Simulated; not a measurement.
Values are calculated unless marked as measured or tabulated.
Np2+, 91 electrons, occupied as [Rn] 5f5 (the NIST ground configuration). Code: a radial shooting solver on a logarithmic mesh with Libxc functionals. Model: Dirac Kohn-Sham, PBE, spin-unpolarised, spherical densities, point nucleus; open shells fill j = l - 1/2 first.

Unscreened Slater integrals over Kohn-Sham orbitals (eV). Large and small components are both included. Empty in this configuration: 7s1/2.

integral,value
"F0(5f5/2,5f5/2)",17.307
"F2(5f5/2,5f5/2)",8.3436
"F4(5f5/2,5f5/2)",5.3563
"F0(5f5/2,6p3/2)",14.416
"F2(5f5/2,6p3/2)",6.4919
"G2(5f5/2,6p3/2)",4.6055
"G4(5f5/2,6p3/2)",3.3273
"F0(5f5/2,6p1/2)",15.805
"G2(5f5/2,6p1/2)",5.8972
"F0(5f5/2,6s1/2)",16.906
"G3(5f5/2,6s1/2)",5.5790
"F0(5f5/2,7s1/2)",8.5342
"G3(5f5/2,7s1/2)",0.71455
"F0(6p3/2,6p3/2)",13.076
"F2(6p3/2,6p3/2)",7.1479
"F0(6p3/2,6p1/2)",13.914
"G2(6p3/2,6p1/2)",7.1546
"F0(6p3/2,6s1/2)",14.505
"G1(6p3/2,6s1/2)",8.5034
"F0(6p3/2,7s1/2)",8.2672
"G1(6p3/2,7s1/2)",1.0825
"F0(6p1/2,6p1/2)",15.015
"F0(6p1/2,6s1/2)",15.823
"G1(6p1/2,6s1/2)",10.840
"F0(6p1/2,7s1/2)",8.4246
"G1(6p1/2,7s1/2)",0.64614
"F0(6s1/2,6s1/2)",16.818
"F0(6s1/2,7s1/2)",8.5370
"G0(6s1/2,7s1/2)",0.38601
"F0(7s1/2,7s1/2)",6.8815

Time and hardware: the calculation behind this took 0.3 s of wall time on one thread (processor not recorded).
